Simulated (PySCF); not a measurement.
**EPR parameters of C6H6F3O**

Species: C₆H₆F₃O (doublet state).
Numbering: `[H]/[C:1]=[C:2](\[CH3:3])[O:4][CH2:5][C:6]([F:7])=[C:8]([F:9])[F:10]` (hydrogens: H11 on C1; H12, H13, H14 on C3; H15, H16 on C5)

Cartesian coordinates in Å at the GFN2-xTB level; atoms count from 1:
```xyz
16
C6H6F3O angstrom
C     -1.8052   -1.4360    0.0634
C     -1.3911   -0.2091    0.1757
C     -2.1929    0.9343    0.7647
O     -0.1460    0.2334   -0.2048
C      0.6881   -0.7587   -0.7489
C      2.0929   -0.2423   -0.8004
F      2.7566   -0.4806   -1.9466
C      2.7056    0.4339    0.1647
F      2.1557    0.6995    1.3378
F      3.9371    0.9157    0.1036
H     -2.6831   -1.9945    0.2700
H     -3.1950    0.6075    1.0217
H     -2.2410    1.7399    0.0362
H     -1.6818    1.2953    1.6540
H      0.6161   -1.6710   -0.1317
H      0.3765   -1.0170   -1.7709
```

The hyperfine couplings belong to this conformer and change with its torsions.

Method: UKS B3LYP, pcH-1 on C F H O, non-relativistic, mean-field spin-orbit, GIAO (PySCF). Geometry: GFN2-xTB, one conformer, isolated molecule. The geometry wasn't refined by DFT: couplings that depend on bond lengths, twists or pyramidal angles can differ widely from those at the functional's own minimum. The SCF solution wasn't tested for stability.

| Quantity | Value |
| --- | --- |
| g1, g2, g3 | 2.00208, 2.00243, 2.00271 |
| g_iso | 2.00241 |
| Form of g | rhombic: the two nearest values differ by 46 % of g3 − g1 |
| ⟨S²⟩ | 0.7579 (exact 0.7500) |
| α and β electrons | 39, 38 |
| Total energy | -606.87231 Eh |

Hyperfine couplings atom by atom, in MHz; T1 to T3 are the principal values of the dipolar part:

```tsv
atom	isotope	a_iso	T1	T2	T3	Mulliken spin population
C1	13C	280.2	-81.7	-62.0	143.7	1.04
C2	13C	-34.3	-20.2	-1.4	21.6	-0.13
C3	13C	53.7	-6.7	-5.7	12.4	0.06
O4	17O	-18.4	-11.1	2.5	8.6	0.01
C5	13C	11.8	-2.6	-0.7	3.3	0.02
C6	13C	-0.7	-1.7	0.1	1.5	-0.01
F7	19F	-1.2	-4.1	1.3	2.9	0.00
C8	13C	2.4	-1.6	-1.1	2.7	0.01
F9	19F	1.9	-4.2	-1.7	6.0	0.00
F10	19F	2.8	-4.2	-3.9	8.1	0.00
H11	1H	16.7	-33.3	-7.2	40.5	0.00
H12	1H	4.4	-5.7	-2.0	7.8	0.00
H13	1H	3.9	-3.8	-0.8	4.6	0.00
H14	1H	-0.8	-3.9	-0.9	4.8	0.00
H15	1H	3.4	-8.6	-3.8	12.4	0.00
H16	1H	-1.3	-4.5	-2.5	7.0	0.00
```

The Mulliken spin populations are largest on C1 (+1.04) and C2 (-0.13). No atom but C1 exceeds +0.15.

Axes: g2 points within 11° of the C2–O4 bond.

Under fast tumbling the dipolar parts average out, and these isotropic splittings remain: 1 × 1H (H11, I = 1/2, 2 lines) with 0.60 mT, 1 × 19F (F10, I = 1/2, 2 lines) with 0.10 mT, 3 × 1H (H12/H13/H14, I = 1/2, 4 lines) with 0.09 mT, 1 × 19F (F9, I = 1/2, 2 lines) with 0.07 mT, 1 × 19F (F7, I = 1/2, 2 lines) with 0.04 mT and 2 × 1H (H15/H16, I = 1/2, 3 lines) with 0.04 mT.

Means are taken over nuclei equivalent by connectivity, which assumes that they swap fast. The three 1H nuclei of mean +2.5 MHz run from -0.8 to 4.4 MHz in the frozen geometry.

The 13C coupling of C1 (280.2 MHz) shows only in satellite lines or after enrichment, since that isotope makes up about 1.07 % of natural carbon.

The 17O coupling of O4 (-18.4 MHz) shows only in satellite lines or after enrichment, since that isotope makes up about 0.038 % of natural oxygen.

The spin density at the nucleus, in bohr⁻³, is negative for C2 (-0.0305), for instance. A restricted open-shell determinant has no negative spin density anywhere; here it arises because α and β orbitals differ (spin polarisation).

Hardware: one thread, Arm Neoverse V1 (aarch64), shared host with 64 logical CPUs at a one-minute load of 22. Cost: 1.8 min (grids of density and orbitals included), 1.1 GiB resident at most.
